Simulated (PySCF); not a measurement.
Isomers of C8H8O, mass 120.058 u with the commonest isotopes. Level of theory: PBE0/def2-SVPD in PySCF (dipole) on a GFN2-xTB geometry, gas phase. One conformer each, none proved a minimum here; rigid rotors.

Question: Order these by radius of gyration √(Σ m r²/M), smallest first.
A. `[CH:1]#[C:2]/[CH:3]=[C:4](/[C:5]#[CH:6])[O:7][CH2:8][CH3:9]` with C3–C4–O7–C8 6°, C4–O7–C8–C9 79°
B. `[CH3:1][c:2]1[cH:3][cH:4][cH:5][c:6]([CH:7]=[O:8])[cH:9]1` with C5–C6–C7–O8 0° (3-methylbenzaldehyde)
C. `[CH3:1][C:2]#[C:3][c:4]1[c:5]([CH2:6][CH3:7])[c:8]1=[O:9]` with C4–C5–C6–C7 -175°
D. `[CH2:1]=[CH:2][C:3]1=[CH:4][C@@H:5]2[CH:6]=[CH:7][C@H:8]1[O:9]2` with C1–C2–C3–C4 173°
E. `[CH:1]#[C:2][C:3]#[C:4][C@H:5]([CH3:6])[C:7]([CH3:8])=[O:9]` with C4–C5–C7–C8 -56°
F. 2,3-dihydrobenzofuran (`O1CCc2ccccc21`)
G. `Cc1ccccc(=O)c1`

Answer: D (1.917 Å), F (1.947 Å), G (2.088 Å), B (2.201 Å), A (2.233 Å), E (2.505 Å), C (2.644 Å).

Question: Order these by rotational constant C, largest first.
A. `[CH2:1]=[CH:2][C:3]1=[CH:4][C@@H:5]2[CH:6]=[CH:7][C@H:8]1[O:9]2` with C1–C2–C3–C4 173°
B. `CC1=CC(=O)C=CC=C1`
C. `[CH:1]#[C:2]/[CH:3]=[C:4](/[C:5]#[CH:6])[O:7][CH2:8][CH3:9]` with C3–C4–O7–C8 6°, C4–O7–C8–C9 79°
D. `[CH:1]#[C:2][C:3]#[C:4][C@H:5]([CH3:6])[C:7]([CH3:8])=[O:9]` with C4–C5–C7–C8 -56°
E. 2,3-dihydrobenzofuran (`c1ccc2c(c1)CCO2`)
F. `[CH:1]#[C:2][CH:3]([C:4]#[CH:5])[C@@H:6]1[CH2:7][CH2:8][O:9]1` with C2–C3–C6–C7 43°
G. `[CH3:1][C:2]#[C:3][c:4]1[c:5]([CH2:6][CH3:7])[c:8]1=[O:9]` with C4–C5–C6–C7 -175°

Answer: A (1297 MHz), E (1118 MHz), F (1065 MHz), B (968.3 MHz), C (876.7 MHz), D (696.5 MHz), G (605.8 MHz).

Question: Order these by dipole moment, smallest first.
A. `[CH3:1][c:2]1[cH:3][cH:4][cH:5][c:6]([CH:7]=[O:8])[cH:9]1` with C5–C6–C7–O8 0°
B. `[CH:1]#[C:2]/[CH:3]=[C:4](/[C:5]#[CH:6])[O:7][CH2:8][CH3:9]` with C3–C4–O7–C8 6°, C4–O7–C8–C9 79°
C. `[CH2:1]=[CH:2][C:3]1=[CH:4][C@@H:5]2[CH:6]=[CH:7][C@H:8]1[O:9]2` with C1–C2–C3–C4 173°
D. `[CH:1]#[C:2][CH:3]([C:4]#[CH:5])[C@@H:6]1[CH2:7][CH2:8][O:9]1` with C2–C3–C6–C7 43°
E. `[CH:1]#[C:2][C:3]#[C:4][C@H:5]([CH3:6])[C:7]([CH3:8])=[O:9]` with C4–C5–C7–C8 -56°
F. `Cc1ccccc(=O)c1`
G. `[CH3:1][C:2]#[C:3][c:4]1[c:5]([CH2:6][CH3:7])[c:8]1=[O:9]` with C4–C5–C6–C7 -175°

Answer: B (0.83 D), D (1.63 D), C (1.81 D), E (2.26 D), A (3.98 D), F (5.00 D), G (5.34 D).

```json
{"SMILES": "Cc1ccccc(=O)c1", "point group": "Cs", "Ia (u·Å²)": "215.82", "Ib (u·Å²)": "309.22", "Ic (u·Å²)": "521.92", "κ": "-0.03", "μa (D)": "3.98", "μb (D)": "3.02", "μc (D)": "0.00"}
{"SMILES": "C#C/C=C(/C#C)OCC", "point group": "C1", "Ia (u·Å²)": "208.24", "Ib (u·Å²)": "413.11", "Ic (u·Å²)": "576.43", "κ": "-0.55", "μa (D)": "0.75", "μb (D)": "0.34", "μc (D)": "0.11"}
{"SMILES": "CC#Cc1c(CC)c1=O", "point group": "–", "Ia (u·Å²)": "161.45", "Ib (u·Å²)": "682.46", "Ic (u·Å²)": "834.22", "κ": "-0.89", "μa (D)": "2.36", "μb (D)": "4.79", "μc (D)": "0.07"}
{"SMILES": "C#CC(C#C)[C@@H]1CCO1", "point group": "C1", "Ia (u·Å²)": "202.47", "Ib (u·Å²)": "370.99", "Ic (u·Å²)": "474.64", "κ": "-0.58", "μa (D)": "0.20", "μb (D)": "0.42", "μc (D)": "1.56"}
{"SMILES": "c1ccc2c(c1)CCO2", "point group": "Cs", "Ia (u·Å²)": "136.36", "Ib (u·Å²)": "322.03", "Ic (u·Å²)": "452.07", "κ": "-0.65", "μa (D)": "0.80", "μb (D)": "1.43", "μc (D)": "0.00"}
{"SMILES": "C=CC1=C[C@@H]2C=C[C@H]1O2", "point group": "C1", "Ia (u·Å²)": "137.12", "Ib (u·Å²)": "355.92", "Ic (u·Å²)": "389.75", "κ": "-0.90", "μa (D)": "0.47", "μb (D)": "0.07", "μc (D)": "1.74"}
{"SMILES": "Cc1cccc(C=O)c1", "point group": "–", "Ia (u·Å²)": "139.08", "Ib (u·Å²)": "444.35", "Ic (u·Å²)": "580.31", "κ": "-0.81", "μa (D)": "3.95", "μb (D)": "0.48", "μc (D)": "0.04"}
{"SMILES": "C#CC#C[C@H](C)C(C)=O", "point group": "C1", "Ia (u·Å²)": "161.87", "Ib (u·Å²)": "619.20", "Ic (u·Å²)": "725.64", "κ": "-0.90", "μa (D)": "1.12", "μb (D)": "0.41", "μc (D)": "1.92"}
```

Timing: 8 timed runs behind this (TDDFT PBE0/def2-SVPD; inputs of 17 atoms) took 33 s to 3.8 min of wall time each (median 54 s), on one thread of various AMD EPYC, Arm Neoverse and Intel Xeon processors (where recorded). Some hosts were shared with other jobs.
